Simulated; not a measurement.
Species: Cn I. Configuration: [Rn] 5f14 6d10 7s2 (a chosen configuration; the ground configuration is not known).

All-electron calculation, Dirac Kohn-Sham, PBE, spin-unpolarised, spherical densities, finite nucleus; Fermi nuclear charge, rms radius 6.07 fm (estimated from 0.836 A^(1/3) + 0.57 fm). Program: a radial shooting solver on a logarithmic mesh with Libxc functionals.

Energy parts (eV):
part                       energy
total                 -1288622.37
kinetic                1838852.94
electron-nucleus      -3568384.44
Hartree                 460046.11
exchange-correlation    -19136.98

Orbitals (lengths in bohr, moments of r in powers of bohr; <r^-3> diverges for s and p1/2; r(max) is where P^2 peaks):
| orbital | occ. | eigenvalue (eV) | r(max) | <r^-3> | <r> | <1/r> | small-component weight |
|---|---|---|---|---|---|---|---|
| 1s1/2 | 2 | -191334.8 | 0.005281 | - | 0.009826 | 185.8 | 2.06e-01 |
| 2s1/2 | 2 | -38862.67 | 0.03464 | - | 0.04028 | 49.81 | 5.08e-02 |
| 2p1/2 | 2 | -37902.27 | 0.02255 | - | 0.03121 | 50.57 | 5.16e-02 |
| 2p3/2 | 4 | -27061.68 | 0.03458 | 74110 | 0.04461 | 28.75 | 3.89e-02 |
| 3s1/2 | 2 | -10401.66 | 0.09979 | - | 0.1068 | 17.44 | 1.79e-02 |
| 3p1/2 | 2 | -9921.243 | 0.09065 | - | 0.09862 | 17.52 | 1.80e-02 |
| 3p3/2 | 4 | -7301.993 | 0.1139 | 20150 | 0.1225 | 11.72 | 1.42e-02 |
| 3d3/2 | 4 | -6537.998 | 0.08610 | 3651 | 0.1044 | 11.62 | 1.41e-02 |
| 3d5/2 | 6 | -6090.332 | 0.09178 | 2428 | 0.1109 | 10.76 | 1.33e-02 |
| 4s1/2 | 2 | -2962.770 | 0.2211 | - | 0.2292 | 7.409 | 6.96e-03 |
| 4p1/2 | 2 | -2725.714 | 0.2152 | - | 0.2246 | 7.347 | 6.89e-03 |
| 4p3/2 | 4 | -1980.188 | 0.2578 | 5906 | 0.2681 | 5.376 | 5.44e-03 |
| 4d3/2 | 4 | -1608.947 | 0.2438 | 1047 | 0.2595 | 5.208 | 5.21e-03 |
| 4d5/2 | 6 | -1488.501 | 0.2547 | 670.9 | 0.2710 | 4.900 | 4.91e-03 |
| 4f5/2 | 6 | -1001.313 | 0.2082 | 182.5 | 0.2503 | 4.686 | 4.55e-03 |
| 4f7/2 | 8 | -965.9063 | 0.2128 | 165.2 | 0.2557 | 4.572 | 4.43e-03 |
| 5s1/2 | 2 | -762.5407 | 0.4407 | - | 0.4539 | 3.418 | 2.63e-03 |
| 5p1/2 | 2 | -656.3185 | 0.4444 | - | 0.4610 | 3.320 | 2.53e-03 |
| 5p3/2 | 4 | -443.3722 | 0.5245 | 1679 | 0.5467 | 2.556 | 1.93e-03 |
| 5d3/2 | 4 | -288.0240 | 0.5421 | 268.7 | 0.5783 | 2.353 | 1.69e-03 |
| 5d5/2 | 6 | -257.8738 | 0.5647 | 168.4 | 0.6040 | 2.226 | 1.57e-03 |
| 5f5/2 | 6 | -75.1005 | 0.6082 | 33.72 | 0.7031 | 1.851 | 1.14e-03 |
| 5f7/2 | 8 | -68.7861 | 0.6206 | 29.95 | 0.7201 | 1.802 | 1.09e-03 |
| 6s1/2 | 2 | -134.4054 | 0.8750 | - | 0.9308 | 1.514 | 7.76e-04 |
| 6p1/2 | 2 | -96.2685 | 0.9184 | - | 0.9940 | 1.402 | 6.81e-04 |
| 6p3/2 | 4 | -52.4716 | 1.114 | 319.3 | 1.232 | 1.068 | 4.49e-04 |
| 6d3/2 | 4 | -10.1537 | 1.347 | 30.07 | 1.666 | 0.7849 | 2.45e-04 |
| 6d5/2 | 6 | -6.9807 | 1.435 | 16.84 | 1.826 | 0.7155 | 2.05e-04 |
| 7s1/2 | 2 | -9.3245 | 2.076 | - | 2.463 | 0.5228 | 1.06e-04 |

The highest occupied level is 6d5/2 at -6.981 eV. Summed over all electrons, <r^2> = 78.61 bohr^2, which gives a Langevin (diamagnetic) susceptibility term of -62.3 x 10^-6 cm^3/mol. The density falls to 0.001 e/bohr^3 at r = 4.31 bohr. The electron density at the nucleus is 3.499e+07 e/bohr^3.

Run on one thread of a shared host, so times are rough (Arm Neoverse V2): 0.19 s of CPU time, 0.19 s wall, 15 iterations on 2440 mesh points.
